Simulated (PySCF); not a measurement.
C₂H₉InO, neutral, multiplicity 1. Atoms are numbered in the order given.

```xyz
13

In     0.9659     0.0094     0.0000
H      1.1999    -0.8230     1.5158
H      1.1999    -0.8230    -1.5158
H      0.9186     1.7587     0.0000
C     -2.1235     0.0591    -1.1902
O     -1.4214    -0.2627     0.0000
C     -2.1235     0.0591     1.1902
H     -2.3124     1.1457    -1.2586
H     -1.4992    -0.2569    -2.0358
H     -3.0865    -0.4797    -1.2238
H     -3.0865    -0.4797     1.2238
H     -2.3124     1.1457     1.2586
H     -1.4992    -0.2569     2.0358
```
Charge 0, spin multiplicity 1.

Geometry: B3LYP-D3(BJ)/def2-SVP. The structure was generated by enumeration; whether it is a known compound was not checked. The def2 effective core potentials stand for the cores of In; spin–orbit coupling is left out.

Calculation: CAM-B3LYP/def2-TZVP (PySCF).

ESP charges are fitted to the potential on shells at 1.4 to 2.0 van der Waals radii. Atomic charges (e):

| atom | Mulliken | ESP fit | Löwdin |
|---|---|---|---|
| In1 | 0.37 | 0.55 | 0.05 |
| H2 | -0.16 | -0.24 | -0.10 |
| H3 | -0.16 | -0.24 | -0.10 |
| H4 | -0.17 | -0.24 | -0.10 |
| C5 | -0.20 | -0.46 | -0.33 |
| O6 | -0.33 | 0.00 | 0.18 |
| C7 | -0.20 | -0.46 | -0.33 |
| H8 | 0.14 | 0.18 | 0.12 |
| H9 | 0.16 | 0.19 | 0.13 |
| H10 | 0.13 | 0.18 | 0.11 |
| H11 | 0.13 | 0.18 | 0.11 |
| H12 | 0.14 | 0.18 | 0.12 |
| H13 | 0.16 | 0.19 | 0.13 |
